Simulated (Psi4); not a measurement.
Psi4 was given this input:
```
memory 2 GB

molecule mol {
1 1
Si    1.599546   -0.377732    0.260992
O     0.112419   -0.027970    0.013900
Si   -1.588224    0.375492   -0.257898
H     2.061980   -1.648276   -0.259614
H     2.382533    0.599916    0.989292
H    -1.457819    1.762531   -0.679354
H    -1.935639   -0.595217   -1.285069
H    -2.108913    0.136177    1.080226
}

set {
  basis def2-sv(p)
  reference rks
}

energy('blyp')
print_variables()
```

Q: What does this run give for the total energy, number of basis functions, nuclear repulsion energy?

A: 
| Quantity | Value |
|---|---|
| total energy | -656.6847 Eh |
| number of basis functions | 60 |
| nuclear repulsion energy | 147.8760 Eh |
